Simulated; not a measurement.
A set of 12 reactions (isomerisation), with CCSD(T)/CBS values in kJ/mol:

| reaction | ΔE |
| --- | --- |
| `[OH][AlH][CH2]O[SiH2]F` → `C[Si](O)(F)[AlH][OH]` | -114.9 |
| `F[CH](F)[AlH2]` → `[CH3][Al]([F])[F]` | -572.0 |
| `CCBBO` → `BCCBO` | -25.5 |
| `B/C=N\BO` → `BBC(=N)O` | 239.6 |
| `NB[SiH2]O` → `BO[SiH2]N` | -87.2 |
| `OC(O)[SiH2][SiH3]` → `OC[SiH2][SiH2]O` | -129.6 |
| `CB([SiH3])[SiH3]` → `C[SiH2]B[SiH3]` | 9.0 |
| `O[SiH2][Si](O)(Cl)Cl` → `O[Si@@H](Cl)[Si@@H](O)Cl` | -1.4 |
| `CB1C=C(F)[SiH2]1` → `C=CC1[SiH2]B1F` | -31.5 |
| `SC1CO[SiH2]1` → `[SiH3]O/C=C\S` | 12.4 |
| `FC1[SiH2]C[SiH2]1` → `CC1(F)[SiH2][SiH2]1` | 121.9 |
| `FC([SiH3])[SiH2][SiH3]` → `FC([SiH3])([SiH3])[SiH3]` | 4.4 |

Gas-phase electronic energies from the program, PBE0-D4/def2-TZVP geometries. CCSD(T)/CBS is the MP2 limit (def2-TZVPP, def2-QZVPP) plus CCSD(T) − MP2 in def2-TZVPP, frozen cores. Double bonds are as drawn, so ΔE can hold a change between cis and trans. Functionals use def2-TZVPP. B3LYP here is the variant with VWN-RPA as its local correlation; programs differ in this. Each species was taken in one conformer, which may not be the lowest. Close contacts that the SMILES don't draw, and that count in the energies: Al···F 1.96 Å in `F[CH](F)[AlH2]`; N···B 1.92 Å in `B/C=N\BO`.

Give the mean, mean absolute and largest difference (level minus CCSD(T)/CBS, kJ/mol) for: PBE-D4, r2SCAN-D4, PBE0-D4, B3LYP-D4, ωB97X-V, r2SCAN, PBE0, HF/def2-TZVPP, SCS-MP2/def2-TZVPP, CCSD/def2-TZVPP, CCSD(T)/def2-TZVPP, HF/def2-QZVPP, MP2/def2-QZVPP, CCSD/CBS(def2). (Best estimate.)

The calculation gave: 
```csv
level,mean,mean absolute,largest
PBE-D4,6.1,12.1,40.0
r2SCAN-D4,2.2,5.6,19.2
PBE0-D4,5.0,9.1,22.9
B3LYP-D4,0.8,6.4,19.5
ωB97X-V,4.8,7.5,29.1
r2SCAN,2.1,5.6,19.2
PBE0,4.7,9.0,22.7
HF/def2-TZVPP,-2.9,12.8,-35.2
SCS-MP2/def2-TZVPP,0.0,3.7,9.6
CCSD/def2-TZVPP,0.5,2.2,-6.5
CCSD(T)/def2-TZVPP,1.4,1.9,8.3
HF/def2-QZVPP,-3.4,13.0,-34.1
MP2/def2-QZVPP,-1.5,6.9,-23.0
CCSD/CBS(def2),-0.9,2.3,-6.2
```

The largest T1 diagnostic in the set is 0.016, for `B/C=N\BO` (customary mark 0.02).

CCSD(T)/CBS is a level of theory with its own doubt, and the functionals carry their triple-zeta basis error, so these figures describe this set and don't rank the functionals.

Wall times of runs on species here (7 to 14 atoms): PBE0-D4/def2-TZVPP single point (24 runs), 1.8 to 4.9 s each on 2 to 4 threads, plus one NVIDIA H100 GPU for 7 of the runs; r2SCAN-D4/def2-TZVPP single point (24 runs), 2.5 to 8.5 s each on 2 to 4 threads, plus one NVIDIA H100 GPU for 7 of the runs; MP2/def2-QZVPP single point (24 runs), 3 to 41 s each on 2 to 4 threads, plus one NVIDIA H100 GPU for 6 of the runs; PBE0-D4/def2-TZVP vibrational analysis (8 runs), 55 s to 3.7 min each on 2 to 4 threads, plus one NVIDIA H100 GPU for one of the runs. They ran on various AMD EPYC, Arm Neoverse and Intel Xeon processors (where recorded). Some hosts and some GPUs were shared, so the times are rough. The program was a development build.
